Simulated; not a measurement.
W(NEt)Me4 (C6H17NW). Total charge 0; singlet. Geometry PBE0-D4/def2-SVP; atoms count from 1.

```xyz
25

W     0.742    0.181   -0.036
N    -0.404   -0.960   -0.648
C    -1.424   -1.851   -1.076
C    -2.769   -1.508   -0.454
H    -1.497   -1.815   -2.178
H    -1.139   -2.886   -0.814
H    -3.542   -2.210   -0.802
H    -2.715   -1.563    0.643
H    -3.074   -0.487   -0.729
C    -0.413    2.047   -0.005
H    -1.362    1.986    0.543
H    -0.621    2.391   -1.030
H     0.207    2.818    0.486
C     1.690    1.257   -1.620
H     1.061    1.506   -2.486
H     2.451    0.524   -1.969
H     2.213    2.170   -1.291
C     2.413   -0.719    0.957
H     2.985   -0.013    1.583
H     3.068   -1.051    0.124
H     2.184   -1.610    1.560
C     0.057    0.417    2.026
H    -1.008    0.660    2.135
H     0.637    1.228    2.502
H     0.262   -0.514    2.580
```

In the def2 sets W takes a core potential; there is no spin–orbit coupling.

Question: Estimate the Mulliken populations from the PBE0/def2-TZVP orbitals of the program.

Answer: 
```csv
atom,charge (e),d electrons
W1,1.07,3.71
N2,-0.39,–
C3,-0.08,–
C4,-0.35,–
H5,0.12,–
H6,0.12,–
H7,0.13,–
H8,0.13,–
H9,0.13,–
C10,-0.61,–
H11,0.13,–
H12,0.13,–
H13,0.15,–
C14,-0.69,–
H15,0.16,–
H16,0.15,–
H17,0.15,–
C18,-0.70,–
H19,0.15,–
H20,0.15,–
H21,0.16,–
C22,-0.62,–
H23,0.14,–
H24,0.15,–
H25,0.13,–
```
Mulliken values depend strongly on the basis.

Question: And the Mayer bond orders between heavy atoms (over 0.3)?

Answer: W1–N2 2.22 (1.73 Å); W1–C10 0.91 (2.19 Å); W1–C14 0.93 (2.14 Å); W1–C18 0.92 (2.14 Å); W1–C22 0.92 (2.19 Å); N2–C3 0.90 (1.42 Å); C3–C4 1.00 (1.52 Å).
